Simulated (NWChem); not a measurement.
# CH5AlF2O; SMILES of its parts O.[F][Al]([F])[CH3]

```xyz
10

Al     0.0001    -0.1708     0.1960
F      1.4091     0.5291     0.8034
F     -1.4086     0.5294     0.8039
C     -0.0002    -2.0166    -0.3856
H      0.8920    -2.2587    -0.9851
H     -0.8890    -2.2564    -0.9911
H     -0.0040    -2.6997     0.4797
O     -0.0002     1.0884    -1.3512
H     -0.7763     1.6504    -1.1969
H      0.7755     1.6509    -1.1969
```
Atoms are numbered in this order, from 1.

Computed with NWChem. All runs use the structure optimised with PBE0/def2-SVP. Ions are spin-unrestricted doublets at the neutral geometry. Hybrids' shares of exact exchange are those that their runs print; pure functionals count as 0. The functionals differ in more than this share.

| row | share of exact exchange | ΔSCF ionisation energy minus −ε(HOMO) (eV) |
|---|---|---|
| PBE/def2-SVP | 0.00 | 3.54 |
| B3LYP/def2-SVP | 0.20 | withheld |
| PBE0/def2-SVP | 0.25 | 2.49 |
| M06-2X/def2-SVP | 0.54 | 1.50 |

Fit a straight line of the last column on the one before it, predict the withheld value, and compare with the run.


1. Means of the 3 shown rows: x = 0.263, y = 2.510. Slope Σ(x − x̄)(y − ȳ)/Σ(x − x̄)² = -0.5504/0.1461 = -3.768; intercept 3.502.
2. The shown rows scatter about the line by 0.050 (root mean square); the largest residual is -0.07, at PBE0/def2-SVP.
3. At x = 0.20 (B3LYP/def2-SVP; inside the shown range) the line gives 2.75.
4. The run gives 2.75, 0.00 from the line, 0.0 times the scatter. The line crosses zero at a share of 0.93, outside the shown range.
